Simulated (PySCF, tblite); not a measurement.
Isomers of C3H7FOSi. Computed with GFN2-xTB (tblite): harmonic, unscaled wavenumbers at the GFN2-xTB geometry, gas phase. This tight-binding method is rough: wavenumbers can miss measured ones by several per cent, in bad cases by 10 to 20. Modes of hydrogen on silicon can be 10 to 20 % off. One conformer each.

Electronic energies: PBE0/pcSseg-1 single points on the GFN2-xTB geometries (PySCF, gas phase).

```json
{"SMILES": "O[SiH2]/C=C/CF", "electronic energy, lowest = 0 (kcal/mol)": "42.5"}
{"SMILES": "C=C(OC)[SiH2]F", "electronic energy, lowest = 0 (kcal/mol)": "37.3"}
{"SMILES": "C=CCO[SiH2]F", "electronic energy, lowest = 0 (kcal/mol)": "12.7"}
{"SMILES": "O=C([SiH3])CCF", "electronic energy, lowest = 0 (kcal/mol)": "66.8"}
{"SMILES": "CO[C@@H]1[SiH2][C@@H]1F", "electronic energy, lowest = 0 (kcal/mol)": "104.5"}
{"SMILES": "F/C=C\\CO[SiH3]", "electronic energy, lowest = 0 (kcal/mol)": "61.1"}
{"SMILES": "C[C@@H]1CO[Si@H]1F", "electronic energy, lowest = 0 (kcal/mol)": "0.0"}
{"SMILES": "C[Si@@H]1OC[C@@H]1F", "electronic energy, lowest = 0 (kcal/mol)": "43.8"}
```

Q: How do GFN2-xTB zero-point energies change the relative energies?

A: 
```json
{"SMILES": "C[C@@H]1CO[Si@H]1F", "ZPE (kcal/mol)": "61.3", "of it from modes above 1550 cm⁻¹": "29.2", "electronic (kcal/mol)": "0.0", "with ZPE, lowest = 0 (kcal/mol)": "0.0", "lowest mode (cm⁻¹)": "111", "rings": "1"}
{"SMILES": "C=CCO[SiH2]F", "ZPE (kcal/mol)": "58.0", "of it from modes above 1550 cm⁻¹": "30.8", "electronic (kcal/mol)": "12.7", "with ZPE, lowest = 0 (kcal/mol)": "9.4", "lowest mode (cm⁻¹)": "8i", "rings": "0"}
{"SMILES": "C=C(OC)[SiH2]F", "ZPE (kcal/mol)": "57.5", "of it from modes above 1550 cm⁻¹": "30.7", "electronic (kcal/mol)": "37.3", "with ZPE, lowest = 0 (kcal/mol)": "33.5", "lowest mode (cm⁻¹)": "40", "rings": "0"}
{"SMILES": "O[SiH2]/C=C/CF", "ZPE (kcal/mol)": "57.0", "of it from modes above 1550 cm⁻¹": "31.2", "electronic (kcal/mol)": "42.5", "with ZPE, lowest = 0 (kcal/mol)": "38.2", "lowest mode (cm⁻¹)": "45", "rings": "0"}
{"SMILES": "C[Si@@H]1OC[C@@H]1F", "ZPE (kcal/mol)": "59.9", "of it from modes above 1550 cm⁻¹": "29.1", "electronic (kcal/mol)": "43.8", "with ZPE, lowest = 0 (kcal/mol)": "42.4", "lowest mode (cm⁻¹)": "91", "rings": "1"}
{"SMILES": "F/C=C\\CO[SiH3]", "ZPE (kcal/mol)": "56.1", "of it from modes above 1550 cm⁻¹": "29.3", "electronic (kcal/mol)": "61.1", "with ZPE, lowest = 0 (kcal/mol)": "55.9", "lowest mode (cm⁻¹)": "28", "rings": "0"}
{"SMILES": "O=C([SiH3])CCF", "ZPE (kcal/mol)": "56.3", "of it from modes above 1550 cm⁻¹": "29.3", "electronic (kcal/mol)": "66.8", "with ZPE, lowest = 0 (kcal/mol)": "61.7", "lowest mode (cm⁻¹)": "31", "rings": "0"}
{"SMILES": "CO[C@@H]1[SiH2][C@@H]1F", "ZPE (kcal/mol)": "57.5", "of it from modes above 1550 cm⁻¹": "28.0", "electronic (kcal/mol)": "104.5", "with ZPE, lowest = 0 (kcal/mol)": "100.7", "lowest mode (cm⁻¹)": "109", "rings": "1"}
```

The zero-point energies span 5.2 kcal/mol, from `F/C=C\CO[SiH3]` to `C[C@@H]1CO[Si@H]1F`. Slightly imaginary modes are left out of the zero-point energy: `C=CCO[SiH2]F` 7.8i cm⁻¹. The order is unchanged.

Q: And how do the electronic energies of GFN2-xTB itself compare?

A: `C[C@@H]1CO[Si@H]1F` 0.6; `C=CCO[SiH2]F` 0.0; `C=C(OC)[SiH2]F` 33.8; `O[SiH2]/C=C/CF` 44.4; `C[Si@@H]1OC[C@@H]1F` 45.9; `F/C=C\CO[SiH3]` 39.8; `O=C([SiH3])CCF` 68.9; `CO[C@@H]1[SiH2][C@@H]1F` 98.2 kcal/mol, lowest = 0. Against the energies above, taken from the same isomer `C[C@@H]1CO[Si@H]1F`, the largest difference is 21.9 kcal/mol.

Q: What do entropy and thermal enthalpy add at 298.15 K and 1 bar (rigid rotor, harmonic oscillator, one conformer each)?

A: 
| SMILES | point group | symmetry number | S (cal/(mol K)) | H − H(0) (kcal/mol) | ZPE + H − H(0) − TS (kcal/mol) |
| --- | --- | --- | --- | --- | --- |
| C[C@@H]1CO[Si@H]1F | C1 | 1 | 82.7 | 5.05 | 41.7 |
| C=C(OC)[SiH2]F | Cs | 1 | 88.7 | 5.73 | 36.8 |
| O[SiH2]/C=C/CF | C1 | 1 | 90.3 | 5.88 | 36.0 |
| C[Si@@H]1OC[C@@H]1F | C1 | 1 | 85.0 | 5.28 | 39.9 |
| F/C=C\CO[SiH3] | C1 | 1 | 91.6 | 5.75 | 34.5 |
| O=C([SiH3])CCF | C1 | 1 | 89.2 | 5.69 | 35.4 |
| CO[C@@H]1[SiH2][C@@H]1F | C1 | 1 | 85.0 | 5.45 | 37.6 |

Not tabulated: `C=CCO[SiH2]F` (lowest mode only 8i cm⁻¹).

Wall time of the runs with 13 atoms in the input: PBE0/pcSseg-1 NMR shielding in PySCF (8 runs), 7.4 to 42 s each. They ran on one thread of various AMD EPYC, Arm Neoverse and Intel Xeon processors. The hosts were shared, so the times are rough.
